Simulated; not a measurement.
All-electron atom: Eu3+ in [Xe] 4f6.

Method: scalar-relativistic Kohn-Sham, BLYP, spin-unpolarised, spherical densities, point nucleus; computed with a radial shooting solver on a logarithmic mesh with Libxc functionals.

Energy parts (hartree):
| part | energy |
|---|---|
| total | -10843.3424 |
| kinetic | 11618.4837 |
| electron-nucleus | -26361.7847 |
| Hartree | 4141.7745 |
| exchange-correlation | -241.8158 |

Orbitals (lengths in bohr, moments of r in powers of bohr; <r^-3> diverges for s and p1/2):
orbital  occ.  eigenvalue (hartree)  <r^-3>      <r>
1s          2             -1778.977       -  0.02232
2s          2             -293.1035       -  0.09511
2p          6             -261.2675   10780  0.08389
3s          2             -65.41859       -   0.2496
3p          6             -55.51388    2246   0.2481
3d         10             -42.27229   304.0   0.2260
4s          2             -13.91383       -   0.5653
4p          6             -10.65102   499.5   0.5983
4d         10              -6.10603   56.41   0.6514
5s          2              -2.67154       -    1.349
5p          6              -1.86448   71.78    1.558
4f          6              -1.20970   7.468   0.8780

The highest occupied level is 4f at -32.918 eV. The density falls to 0.001 e/bohr^3 at r = 3.29 bohr. For comparison, the ionisation energy in NIST's Atomic Spectra Database is 42.9 eV (semi-empirical). In exact Kohn-Sham theory the highest level is minus the ionisation energy, but local and semilocal functionals leave it too shallow, through self-interaction and a potential that decays too fast; potentials with the right tail come closer. Summed over all electrons, <r^2> = 35.84 bohr^2, which gives a Langevin (diamagnetic) susceptibility term of -28.4 x 10^-6 cm^3/mol.

Beside tabulated values, note that spin-unpolarised runs miss the spin-polarisation part of the exchange energy of open shells.

Run time: the run behind this needed 0.15 s of wall time on one thread (processor not recorded).
